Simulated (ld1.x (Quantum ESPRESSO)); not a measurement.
# Configuration tests for magnesium (ultrasoft)

magnesium, ultrasoft, made with ld1.x (Quantum ESPRESSO) 7.5 (PBE, scalar-relativistic). Core [He], reference 2s2 2p6 3s1 3p1. Waves: 2s (bound): rcut 1.25, rcutus 1.50 bohr; 3s (bound): rcut 1.25, rcutus 1.50 bohr; 2p (bound): rcut 1.00, rcutus 1.10 bohr; 3p (bound): rcut 1.00, rcutus 1.10 bohr. Local part: all-electron potential smoothed inside 1.25 bohr (lloc = -1). Core correction: none. Augmentation charge: PSQ, radius 0.95 bohr.

Energies are relative to the spin-unpolarised reference configuration 2s2 2p6 3s1 3p1; without spin polarisation the order of configurations can differ from experiment.

Its overlap operator is not positive definite in a basis up to 400 Ry (lowest eigenvalue s -0.20), so the file is unfit for use: the generalised eigenproblem breaks down once the basis is large enough, and its test numbers describe a broken file.

| valence configuration | charge | ΔE all-electron (eV) | error AE − PS (meV) |
| --- | --- | --- | --- |
| 2s2 2p6 3s2 3p0 | 0 | -3.491 | -43 |
| 2s2 2p6 3s1 3p0 | +1 | 4.469 | -5.1 |
| 2s2 2p6 3s0 3p0 | +2 | 19.495 | -87 |
| 2s2 2p6 3s1.5 3p0 | +0.5 | -0.347 | -26 |
| 2s2 2p6 3s0 3p2 | 0 | 3.692 | -92 |
| 2s2 2p5 3s2 3p0 | +1 | 55.051 | +1103 |
| 2s2 2p6 3s0 3p1 | +1 | 8.837 | -93 |

Levels in the configuration 2s2 2p6 3s1.5 3p0:

| level | all-electron (eV) | pseudo (eV) |
| --- | --- | --- |
| 2s | -84.107 | -84.072 |
| 2p | -50.873 | -50.792 |
| 3s | -7.920 | -7.878 |

The ghost test of this file was not conclusive.

Run time: the run behind this took 1.5 s on one thread (processor not recorded).
